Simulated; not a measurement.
Mulliken charges of CH6FNSi, SMILES `NC(F)[SiH3]` from PBE/def2-TZVPP (PBE0-D4/def2-TZVP geometry).

| atom | x (Å) | y (Å) | z (Å) | charge (e) |
| --- | --- | --- | --- | --- |
| N1 | -0.709 | 1.106 | -0.684 | -0.299 |
| C2 | 0.456 | 0.478 | -0.215 | 0.078 |
| F3 | 1.310 | 0.039 | -1.266 | -0.216 |
| Si4 | 0.044 | -1.040 | 0.859 | 0.200 |
| H5 | -1.315 | 0.492 | -1.210 | 0.157 |
| H6 | -0.534 | 1.954 | -1.207 | 0.150 |
| H7 | 1.051 | 1.206 | 0.345 | 0.080 |
| H8 | -0.942 | -1.872 | 0.118 | -0.056 |
| H9 | -0.551 | -0.589 | 2.142 | -0.049 |
| H10 | 1.274 | -1.826 | 1.121 | -0.046 |

By hand: the dipole of these point charges (1 e Å = 4.8032 D).

Σ q r = (-0.208, 0.175, 0.126) e Å, of length 0.300 e Å = 1.44 D.

How does the dipole of the full density compare? (Estimate.)

The program gave: (-0.191, 0.186, -0.001) e Å, 1.28 D; the point charges give 1.12 times that, at 25° from its direction.

Point charges leave out the atoms' own dipoles, such as those of lone pairs, and Mulliken's split depends on the basis, so the two needn't agree.

Wall times of runs on this molecule (10 atoms): PBE0-D4/def2-TZVPP single point, 4.2 s; PBE0-D4/def2-TZVP relaxation, 31 s; PBE0-D4/def2-TZVP vibrational analysis, 2.5 min. They ran on 2 threads of Arm Neoverse V1. The hosts were shared, so the times are rough. The program was a development build.
